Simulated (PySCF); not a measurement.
HNaO (SMILES [OH][Na]), singlet, geometry from GFN2-xTB (such geometries of metal compounds can be far from the true shape).

Input for PySCF:
```python
from pyscf import gto, scf, dft

mol = gto.Mole()
mol.atom = '''
    Na   -0.60708701   -0.34567032   -0.49916222
    O     0.68596288    0.34473088    0.56471073
    H     1.19025406    1.04452643    0.97309857
'''
mol.basis = 'cc-pvdz'
mol.verbose = 4
mol.build()

mf = dft.RKS(mol)
mf.xc = 'camb3lyp'
mf = mf.density_fit(auxbasis='def2-universal-jkfit')
mf.kernel()
```

Problem. What does this run give for the number of basis functions, HOMO-LUMO gap, total energy, Mulliken (on the basis functions themselves) charges in atom order, nuclear repulsion energy?

Solution. 
| Quantity | Result |
|---|---|
| number of basis functions | 37 |
| HOMO-LUMO gap | 5.84 eV |
| total energy | -238.086122 Ha |
| Mulliken (on the basis functions themselves) charges in atom order | Na1 0.45, O2 -0.56, H3 0.11 |
| nuclear repulsion energy | 32.2967 Eh |
